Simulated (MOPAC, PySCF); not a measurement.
C3H6Se, SMILES `C1C([SeH])C1` (H–Se–C–C torsion 141°), neutral singlet in the gas phase. 

Cartesian coordinates (Å):
```xyz
10

Se     1.9586    -0.7632    -0.5088
C      0.2847    -0.4065     0.3873
C     -0.9660    -0.4510    -0.4472
C     -0.4788     0.8569     0.1101
H      2.7380     0.2461     0.2259
H      0.2277    -0.8215     1.3850
H     -1.8406    -0.9118    -0.0055
H     -0.8576    -0.6117    -1.5122
H     -1.0202     1.2984     0.9381
H     -0.0419     1.5649    -0.5818
```
Charge 0, spin multiplicity 1.

All levels are single points at this geometry (TPSSh-D3(BJ)/def2-TZVP); Pople sets use spherical d functions. Orbital energies aren't observables, and empty levels follow the basis.

BP86/6-31G* in PySCF gives dipole (D) = 1.64.

Estimate the dipole (D) from each of these levels: PBE-D3(BJ)/def2-TZVP in PySCF; TPSSh-D3(BJ)/def2-TZVP in PySCF; B3LYP/3-21G in PySCF; B3LYP/6-311+G** (LANL2DZ on Se) in PySCF; B3LYP/LANL2DZ in PySCF; M06-2X/6-31G* in PySCF; SVWN5/6-31G* in PySCF; HF/3-21G in PySCF; HF/STO-3G in PySCF; AM1 in MOPAC; PM3 in MOPAC; PM7 in MOPAC.


```
level                                     dipole (D)
----------------------------------------  ----------
PBE-D3(BJ)/def2-TZVP in PySCF                   1.46
TPSSh-D3(BJ)/def2-TZVP in PySCF                 1.52
B3LYP/3-21G in PySCF                            1.39
B3LYP/6-311+G** (LANL2DZ on Se) in PySCF        1.43
B3LYP/LANL2DZ in PySCF                          1.57
M06-2X/6-31G* in PySCF                          1.63
SVWN5/6-31G* in PySCF                           1.69
HF/3-21G in PySCF                               1.50
HF/STO-3G in PySCF                              1.50
AM1 in MOPAC                                    0.92
PM3 in MOPAC                                    1.75
PM7 in MOPAC                                    1.23
```
